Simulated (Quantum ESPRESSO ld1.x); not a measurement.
Am12+, 83 electrons, occupied as [Hg] 5f1 6p2. Method: Dirac Kohn-Sham, LDA (Slater exchange, Perdew-Zunger correlation), spin-unpolarised, spherical densities, point nucleus; open shells fill j = l - 1/2 first; computed with ld1.x of Quantum ESPRESSO 7.5.

Unscreened Slater integrals over Kohn-Sham orbitals (eV). Large and small components are both included. Empty in this configuration: 5f7/2.

integral          value
F0(5f5/2,5f5/2)  24.941
F2(5f5/2,5f5/2)  12.965
F4(5f5/2,5f5/2)  8.6971
F0(5f5/2,6p1/2)  20.902
G2(5f5/2,6p1/2)  6.0794
F0(5f5/2,6s1/2)  21.746
G3(5f5/2,6s1/2)  6.1409
F0(5f5/2,5d5/2)  27.200
F2(5f5/2,5d5/2)  13.861
F4(5f5/2,5d5/2)  9.2508
G1(5f5/2,5d5/2)  17.067
G3(5f5/2,5d5/2)  10.736
G5(5f5/2,5d5/2)  7.7367
F0(5f5/2,5f7/2)  24.784
F2(5f5/2,5f7/2)  12.887
F4(5f5/2,5f7/2)  8.6461
G2(5f5/2,5f7/2)  12.868
G4(5f5/2,5f7/2)  8.6350
G6(5f5/2,5f7/2)  6.4304
F0(6p1/2,6p1/2)  18.837
F0(6p1/2,6s1/2)  19.365
G1(6p1/2,6s1/2)  13.469
F0(6p1/2,5d5/2)  21.991
G3(6p1/2,5d5/2)  3.1593
F0(6p1/2,5f7/2)  20.824
G4(6p1/2,5f7/2)  4.8209
F0(6s1/2,6s1/2)  19.963
F0(6s1/2,5d5/2)  22.995
G2(6s1/2,5d5/2)  4.2683
F0(6s1/2,5f7/2)  21.657
G3(6s1/2,5f7/2)  6.2709
F0(5d5/2,5d5/2)  30.340
F2(5d5/2,5d5/2)  16.130
F4(5d5/2,5d5/2)  11.053
F0(5d5/2,5f7/2)  26.986
F2(5d5/2,5f7/2)  13.697
F4(5d5/2,5f7/2)  9.1214
G1(5d5/2,5f7/2)  16.806
G3(5d5/2,5f7/2)  10.565
G5(5d5/2,5f7/2)  7.6130
F0(5f7/2,5f7/2)  24.630
F2(5f7/2,5f7/2)  12.817
F4(5f7/2,5f7/2)  8.6011
F6(5f7/2,5f7/2)  6.4057

The run behind this took 0.81 s of wall time on one thread (processor not recorded).
